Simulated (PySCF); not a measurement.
B(Cl)(Me)(OSiH3) (CH₆BClOSi), SMILES CB(O[SiH3])Cl.

Coordinates come from a r2SCAN-D4/def2-SVP optimisation. This is a generated structure with no PubChem entry under its InChIKey; it may be hypothetical. Other conformers were not sampled.

Two levels are set side by side: PBE/def2-TZVP (PySCF) and CAM-B3LYP/def2-TZVP (PySCF). Same geometry, gas phase. Differences are taken from unrounded values.

```tsv
quantity	CAM-B3LYP
orbital gap (eV)	10.92
highest occupied level (eV)	-10.06
lowest empty level (eV)	0.87
dipole moment (D)	2.40
mean polarisability (bohr³)	65.8
```

What does PBE give, and how far is it from CAM-B3LYP? (An estimate is asked for; the answer gives what the named calculation found.)


```tsv
quantity	PBE	PBE minus CAM-B3LYP
orbital gap (eV)	6.16	-4.77
highest occupied level (eV)	-7.24	2.82
lowest empty level (eV)	-1.08	-1.95
dipole moment (D)	2.23	-0.17
mean polarisability (bohr³)	69.7	3.9
```

PBE's occupied levels lie high since its potential decays too fast outside the molecule; exact exchange lowers them and widens the gap. PBE's more diffuse valence density responds more strongly to a field. Differences between two approximate levels are no errors against the true value.

Rough cost on one machine, each run with all the roots and properties that it gave: CAM-B3LYP against PBE within a factor of 2.
